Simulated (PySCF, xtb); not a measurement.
Al2(mu-NH2)2(H)4 (Al2H8N2), SMILES [AlH2][NH2].[AlH2][NH2] (of the two monomers; the molecule is their bridged dimer), neutral, multiplicity 1.

GFN2-xTB (xtb) at its own geometry gives an orbital gap of 5.75 eV and a dipole moment of 0.93 D.

Coordinates come from a B3LYP-D3(BJ)/def2-SVP optimisation. The isomer is the one that the SMILES or the coordinates give; other isomers of the formula were not compared.

**Question.** What does CAM-B3LYP/def2-TZVP in PySCF give? (An estimate is asked for; the answer gives what the named calculation found.)

**Answer.** gap 9.97 eV (levels -9.41 and 0.56 eV), dipole 0.00 D.
